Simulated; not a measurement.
These are the eigenvalues of the occupied orbitals of an atom or ion with whole-number occupations (eV). All-electron calculation, Dirac Kohn-Sham, LDA (Slater exchange, Perdew-Wang correlation), spin-unpolarised, spherical densities, finite nucleus; Fermi nuclear charge, rms radius of each element as measured or else 0.836 A^(1/3) + 0.57 fm. Program: a radial shooting solver on a logarithmic mesh with Libxc functionals.

1s1/2: -98323.77
2s1/2: -17925.50
2p1/2: -17263.53
2p3/2: -14515.94
3s1/2: -4427.608
3p1/2: -4124.136
3p3/2: -3502.838
3d3/2: -3004.408
3d5/2: -2874.204
4s1/2: -1087.042
4p1/2: -952.8652
4p3/2: -796.4202
4d3/2: -577.7853
4d5/2: -548.6253
4f5/2: -262.8959
4f7/2: -255.8464
5s1/2: -243.3595
5p1/2: -194.4639
5p3/2: -161.4146
5d3/2: -90.9797
5d5/2: -86.4650
6s1/2: -61.4173
6p1/2: -48.3490

Which element is it, and in what charge state? The configuration may be excited. Open shells, if any, fill j = l - 1/2 first.

Answer. Z = 86, radon, charge +4: Rn4+ in [Hg] 6p2. The list shows which subshells hold electrons but not how many an open one holds; the 1s level, -3613.3 hartree, gives Z - s = 85.0 by -(Z - s)^2/2, which with screening and relativity narrows Z to a few neighbours, and the depths of the outer levels then fix element, charge and occupations together.

Run time: the run behind this took 0.21 s of wall time on one thread of Arm Neoverse N1. The host was shared with other jobs.
